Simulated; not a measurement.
Reactions of `[Cl][GeH]([Cl])[SeH]`.

Isolated molecules relaxed with PBE0-D4/def2-TZVP; ΔE leaves out vibrations. CCSD(T)/CBS is the MP2 limit (def2-TZVPP, def2-QZVPP) plus CCSD(T) − MP2 in def2-TZVPP, frozen cores. This one scheme is used for every species, atoms too. No spin–orbit coupling; open shells (•) take unrestricted orbitals. Spin–orbit coupling would lower the free atoms: a little for Cl; clearly for Ge, Se. Bonds to Ge, Se are less sure, by a few kJ/mol each and by 10 to 20 or more in all where they break to atoms, as the def2 sets lack core-valence functions. Scalar relativity is left out up to krypton. One conformer a species, not always the lowest. Close contacts that the SMILES don't draw, and that count in the energies: Se···B 2.35 Å in `CBC[SeH]`.

```tsv
reaction	CCSD(T)/CBS(def2) (kJ/mol)
`[Cl][GeH]([Cl])[SeH]` + `COC(F)CCl` → `COC(F)[SeH]` + `Cl[CH2][GeH]([Cl])[Cl]`	108
`[Cl][GeH]([Cl])[SeH]` + `C=NC` → `C/N=C/[SeH]` + `[Cl][GeH2][Cl]`	88
`[Cl][GeH]([Cl])[SeH]` + CH₄ → `[CH3][GeH]([Cl])[SeH]` + HCl	73
`[Cl][GeH]([Cl])[SeH]` → `[Cl][GeH][Cl]`• + `[SeH]`•	318
`[Cl][GeH]([Cl])[SeH]` + `CC=N` → `CC(=N)[SeH]` + `[Cl][GeH2][Cl]`	79
`[Cl][GeH]([Cl])[SeH]` + H₂O → H₂Se + `[OH][GeH]([Cl])[Cl]`	22
`[Cl][GeH]([Cl])[SeH]` + HCl → `[Cl][GeH]([Cl])[Cl]` + H₂Se	?
`[Cl][GeH]([Cl])[SeH]` + `CBC` → `CBC[SeH]` + `[Cl][GeH2][Cl]`	?
`[Cl][GeH]([Cl])[SeH]` + `COB(F)F` → `C[O][GeH]([Cl])[SeH]` + `FB(F)Cl`	?
`[Cl][GeH]([Cl])[SeH]` → 2 Cl• + Ge• + 2 H• + Se•	1609
```

(1) Fill in the missing values. (Estimate.)

Largest T1 diagnostic: 0.013, for `[Cl][GeH][Cl]`•.

Results:

(1) The calculation gave: `[Cl][GeH]([Cl])[SeH]` + HCl → `[Cl][GeH]([Cl])[Cl]` + H₂Se: -7.9 kJ/mol; `[Cl][GeH]([Cl])[SeH]` + `CBC` → `CBC[SeH]` + `[Cl][GeH2][Cl]`: +82.4 kJ/mol; `[Cl][GeH]([Cl])[SeH]` + `COB(F)F` → `C[O][GeH]([Cl])[SeH]` + `FB(F)Cl`: +86.0 kJ/mol.

Wall-clock times of runs on species here (2 to 12 atoms): PBE0-D4/def2-TZVPP single point (23 runs), 0.2 to 8.5 s each on 2 to 4 threads; MP2/def2-QZVPP single point (17 runs), 4.9 to 34 s each on 2 to 4 threads, plus one NVIDIA H100 GPU for one of the runs; PBE0-D4/def2-TZVP relaxation (23 runs), 0.65 s to 2 min each on 2 to 4 threads, plus one NVIDIA H100 GPU for one of the runs; PBE0-D4/def2-TZVP vibrational analysis (19 runs), 0.8 s to 2.9 min each on 2 to 4 threads. They ran on various AMD EPYC and Arm Neoverse processors (where recorded). Some hosts and some GPUs were shared, and the program was a development build.
